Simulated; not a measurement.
All-electron atom: Am LXXXIV in [Ne] 3s2. Method: scalar-relativistic Kohn-Sham, exchange-only PBE, spin-polarised, spherical densities, point nucleus; computed with a radial shooting solver on a logarithmic mesh with Libxc functionals.

Radial electron density D(r) = 4 pi r^2 rho(r):

r (bohr),D(r) (e/bohr)
0.0006575,15.50
0.0008095,20.29
0.001005,26.66
0.001247,34.69
0.001535,44.23
0.001905,56.13
0.002346,69.45
0.002911,84.82
0.003613,100.9
0.004449,115.6
0.005521,128.1
0.006853,135.4
0.008437,135.9
0.01047,129.3
0.013,118.4
0.016,109.4
0.01986,108.9
0.02445,121.1
0.03035,142.5
0.03766,157.9
0.04637,151.2
0.05755,117.7
0.07142,73.60
0.08794,42.69
0.1091,28.70
0.1355,21.23
0.1668,12.13
0.207,4.091
0.2548,0.7793
0.3163,0.06469
0.3925,0.002088

D(r) has 2 maxima, at r = 0.00773, 0.0395 bohr, and minima at 0.0180 bohr, inside which lie 1.94 electrons.

Timing: the run behind this needed 0.11 s (wall time) on one thread (processor not recorded).
